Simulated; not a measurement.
Consider the formal exchange of groups at the In–C bond: `F[CH2][InH2]` + ethanol → `OC[CH2][InH2]` + fluoromethane.

Program: an electronic-structure code. Geometries: PBE0-D4/def2-TZVP. ΔE: electronic, gas phase. CCSD(T)/CBS is the MP2 limit (def2-TZVPP, def2-QZVPP) plus CCSD(T) − MP2 in def2-TZVPP, frozen cores. This one scheme is used for every species. DFT in def2-TZVPP. B3LYP here is the variant with VWN-RPA as its local correlation; programs differ in this. HSE06 is defined as in plane-wave codes. def2 core potentials past Kr. For In outer-core shells are correlated without core-valence functions, which leaves a few kJ/mol of doubt a bond. One conformer a species, not always the lowest. Close contacts that the SMILES don't draw, and that count in the energies: In···O 2.48 Å in `OC[CH2][InH2]`.

```json
{"level": "LDA (SPW92)", "ΔE (kJ/mol)": "-35.8", "difference from CCSD(T)/CBS": "8.4"}
{"level": "PBE-D4", "ΔE (kJ/mol)": "-29.3", "difference from CCSD(T)/CBS": "14.9"}
{"level": "revPBE-D4", "ΔE (kJ/mol)": "-28.3", "difference from CCSD(T)/CBS": "15.9"}
{"level": "r2SCAN-D4", "ΔE (kJ/mol)": "-34.8", "difference from CCSD(T)/CBS": "9.4"}
{"level": "PBE0-D4", "ΔE (kJ/mol)": "-32.1", "difference from CCSD(T)/CBS": "12.1"}
{"level": "B3LYP-D4", "ΔE (kJ/mol)": "-29.8", "difference from CCSD(T)/CBS": "14.4"}
{"level": "r2SCANh-D4", "ΔE (kJ/mol)": "-35.2", "difference from CCSD(T)/CBS": "9.0"}
{"level": "r2SCAN0-D4", "ΔE (kJ/mol)": "-35.6", "difference from CCSD(T)/CBS": "8.6"}
{"level": "HSE06-D4", "ΔE (kJ/mol)": "-31.7", "difference from CCSD(T)/CBS": "12.5"}
{"level": "BHLYP-D4", "ΔE (kJ/mol)": "-33.6", "difference from CCSD(T)/CBS": "10.6"}
{"level": "CAM-B3LYP-D4", "ΔE (kJ/mol)": "-31.1", "difference from CCSD(T)/CBS": "13.1"}
{"level": "ωB97X-V", "ΔE (kJ/mol)": "-33.9", "difference from CCSD(T)/CBS": "10.3"}
{"level": "PBE-QIDH", "ΔE (kJ/mol)": "-38.1", "difference from CCSD(T)/CBS": "6.1"}
{"level": "PBE", "ΔE (kJ/mol)": "-25.4", "difference from CCSD(T)/CBS": "18.8"}
{"level": "revPBE", "ΔE (kJ/mol)": "-20.2", "difference from CCSD(T)/CBS": "24.0"}
{"level": "BLYP", "ΔE (kJ/mol)": "-19.5", "difference from CCSD(T)/CBS": "24.7"}
{"level": "r2SCAN", "ΔE (kJ/mol)": "-33.8", "difference from CCSD(T)/CBS": "10.4"}
{"level": "PBE0", "ΔE (kJ/mol)": "-28.7", "difference from CCSD(T)/CBS": "15.5"}
{"level": "B3LYP", "ΔE (kJ/mol)": "-23.5", "difference from CCSD(T)/CBS": "20.7"}
{"level": "r2SCANh", "ΔE (kJ/mol)": "-34.1", "difference from CCSD(T)/CBS": "10.1"}
{"level": "r2SCAN0", "ΔE (kJ/mol)": "-34.4", "difference from CCSD(T)/CBS": "9.8"}
{"level": "HSE06", "ΔE (kJ/mol)": "-28.4", "difference from CCSD(T)/CBS": "15.8"}
{"level": "BHLYP", "ΔE (kJ/mol)": "-27.6", "difference from CCSD(T)/CBS": "16.6"}
{"level": "CAM-B3LYP", "ΔE (kJ/mol)": "-27.5", "difference from CCSD(T)/CBS": "16.7"}
{"level": "LC-ωPBE", "ΔE (kJ/mol)": "-30.6", "difference from CCSD(T)/CBS": "13.6"}
{"level": "RPA@PBE/def2-TZVPP", "ΔE (kJ/mol)": "-40.0", "difference from CCSD(T)/CBS": "4.2"}
{"level": "HF/def2-SVP", "ΔE (kJ/mol)": "-32.4", "difference from CCSD(T)/CBS": "11.8"}
{"level": "MP2/def2-SVP", "ΔE (kJ/mol)": "-49.6", "difference from CCSD(T)/CBS": "-5.4"}
{"level": "CCSD/def2-SVP", "ΔE (kJ/mol)": "-43.4", "difference from CCSD(T)/CBS": "0.8"}
{"level": "CCSD(T)/def2-SVP", "ΔE (kJ/mol)": "-45.5", "difference from CCSD(T)/CBS": "-1.3"}
{"level": "HF/def2-TZVPP", "ΔE (kJ/mol)": "-26.0", "difference from CCSD(T)/CBS": "18.2"}
{"level": "MP2/def2-TZVPP", "ΔE (kJ/mol)": "-46.1", "difference from CCSD(T)/CBS": "-1.9"}
{"level": "CCSD/def2-TZVPP", "ΔE (kJ/mol)": "-37.8", "difference from CCSD(T)/CBS": "6.4"}
{"level": "CCSD(T)/def2-TZVPP", "ΔE (kJ/mol)": "-40.6", "difference from CCSD(T)/CBS": "3.6"}
{"level": "HF/def2-QZVPP", "ΔE (kJ/mol)": "-25.4", "difference from CCSD(T)/CBS": "18.8"}
{"level": "MP2/def2-QZVPP", "ΔE (kJ/mol)": "-48.0", "difference from CCSD(T)/CBS": "-3.8"}
{"level": "SCS-MP2/def2-QZVPP", "ΔE (kJ/mol)": "-43.2", "difference from CCSD(T)/CBS": "1.0"}
{"level": "HF/CBS(def2)", "ΔE (kJ/mol)": "-25.3", "difference from CCSD(T)/CBS": "18.9"}
{"level": "MP2/CBS(def2)", "ΔE (kJ/mol)": "-49.7", "difference from CCSD(T)/CBS": "-5.5"}
{"level": "CCSD/CBS(def2)", "ΔE (kJ/mol)": "-41.5", "difference from CCSD(T)/CBS": "2.7"}
{"level": "CCSD(T)/CBS", "ΔE (kJ/mol)": "-44.2", "difference from CCSD(T)/CBS": "0"}
```

Largest T1 diagnostic among the species: 0.013.

From PBE to PBE0 (25 % exact exchange), in def2-TZVPP and without D4, ΔE moves by −3.2 kJ/mol. The D4 term adds −6.3 kJ/mol with B3LYP and −3.4 kJ/mol with PBE0; it sums over pairs of atoms, weighted by their polarisabilities, and B3LYP, whose exchange is more repulsive, gets the larger term. In def2-TZVPP, CCSD(T) changes the Hartree–Fock value by −14.6 kJ/mol (the triples alone add −2.7 kJ/mol) and MP2 changes it by −20.1 kJ/mol.

CCSD(T)/CBS has its own doubt, a few kJ/mol and more with outer-core shells, so smaller differences from it don't rank the levels.

Wall-clock times of runs on species here (5 to 11 atoms): HSE06-D4/def2-TZVPP single point, 0.65 s on 2 threads; PBE0-D4/def2-TZVPP single point (4 runs), 0.55 to 2.9 s each on 2 to 4 threads; CCSD(T)/def2-SVP single point (4 runs), 0.25 to 6 s each on 2 to 4 threads; r2SCAN0-D4/def2-TZVPP single point (4 runs), 1.2 to 4.5 s each on 2 to 4 threads; MP2/def2-QZVPP single point (3 runs), 15 to 20 s each on 2 to 4 threads; PBE0-D4/def2-TZVP vibrational analysis (4 runs), 7.5 s to 2.3 min each on 2 to 4 threads. They ran on Arm Neoverse V2 or Intel Xeon at 2.7 GHz (where recorded). Some hosts were shared, and the program was a development build.
